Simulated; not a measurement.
The thallium ion Tl4+, configuration [Kr] 4d10 4f14 5s2 5p5 5d9 6s1 (not the ground configuration). All-electron calculation, Dirac Kohn-Sham, BLYP, spin-unpolarised, spherical densities, finite nucleus; open shells are shared between the two j in proportion to 2j + 1; Fermi nuclear charge, rms radius 5.4759 fm. Program: a radial shooting solver on a logarithmic mesh with Libxc functionals.

Unscreened Slater integrals over Kohn-Sham orbitals (cm^-1). Large and small components are both included. Empty in this configuration: 6p1/2.

\begin{tabular}{lr}
integral & value \\ \hline
F0(6s1/2,6s1/2) & 97087 \\
F0(6s1/2,5d5/2) & 112930 \\
G2(6s1/2,5d5/2) & 25246 \\
F0(6s1/2,5d3/2) & 113610 \\
G2(6s1/2,5d3/2) & 23321 \\
F0(6s1/2,5p3/2) & 117740 \\
G1(6s1/2,5p3/2) & 11026 \\
F0(6s1/2,6p1/2) & 90795 \\
G1(6s1/2,6p1/2) & 61742 \\
F0(5d5/2,5d5/2) & 154050 \\
F2(5d5/2,5d5/2) & 81255 \\
F4(5d5/2,5d5/2) & 54516 \\
F0(5d5/2,5d3/2) & 156250 \\
F2(5d5/2,5d3/2) & 82340 \\
G2(5d5/2,5d3/2) & 82212 \\
G4(5d5/2,5d3/2) & 55178 \\
F0(5d5/2,5p3/2) & 170240 \\
F2(5d5/2,5p3/2) & 87193 \\
G1(5d5/2,5p3/2) & 107340 \\
G3(5d5/2,5p3/2) & 66982 \\
F0(5d5/2,6p1/2) & 102340 \\
G3(5d5/2,6p1/2) & 15118 \\
F0(5d3/2,5d3/2) & 158580 \\
F2(5d3/2,5d3/2) & 83616 \\
F0(5d3/2,5p3/2) & 173390 \\
F2(5d3/2,5p3/2) & 89739 \\
G1(5d3/2,5p3/2) & 111960 \\
G3(5d3/2,5p3/2) & 69884 \\
F0(5d3/2,6p1/2) & 102840 \\
G1(5d3/2,6p1/2) & 16572 \\
F0(5p3/2,5p3/2) & 194070 \\
F2(5p3/2,5p3/2) & 104820 \\
F0(5p3/2,6p1/2) & 105900 \\
G2(5p3/2,6p1/2) & 7613.7 \\
F0(6p1/2,6p1/2) & 85870 \\
\end{tabular}

Run time: the run behind this needed 0.15 s of wall time on one thread (processor not recorded).
